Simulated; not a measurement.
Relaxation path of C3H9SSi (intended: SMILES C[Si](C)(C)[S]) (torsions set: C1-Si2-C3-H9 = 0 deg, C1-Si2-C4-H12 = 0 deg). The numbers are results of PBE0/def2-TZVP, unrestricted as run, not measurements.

```xyz
14

C     -0.4870     1.6724    -0.5112
Si     0.0944     0.1137     0.4206
C      1.6699    -0.5960    -0.3854
C     -1.2873    -1.2002     0.4467
S      0.5556     0.6612     2.4354
H     -0.6721     1.4486    -1.5565
H     -1.4028     2.0676    -0.0844
H      0.2638     2.4571    -0.4675
H      1.9757     0.0014    -1.2387
H      2.4924    -0.6118     0.3230
H      1.5081    -1.6108    -0.7343
H     -2.1684    -0.8388    -0.0721
H     -1.5764    -1.4485     1.4622
H     -0.9659    -2.1159    -0.0379
```
Charge 0, spin multiplicity 2.

Energy above the end point at the optimiser's evaluations (trial steps that it rejected included):

```csv
evaluation,kcal/mol
1,4.01
3,3.05
5,3.03
8,2.97
10,2.93
12,2.77
14,2.27
16,0.66
18,0.34
21,0.05
23,0.00
25,0.00
```

Distances along the way (Å):

```
evaluation  C1–Si2  Si2–C3  Si2–C4
----------  ------  ------  ------
1             1.91    1.91    1.91
5             1.87    1.88    1.89
10            1.87    1.88    1.89
15            1.87    1.88    1.88
20            1.87    1.87    1.88
25            1.87    1.87    1.88
```

Outcome: the intended bonds are there; minimum (Cs). On the way the run lingered on a plateau 3.05 kcal/mol above its end. <S²> = 0.76.
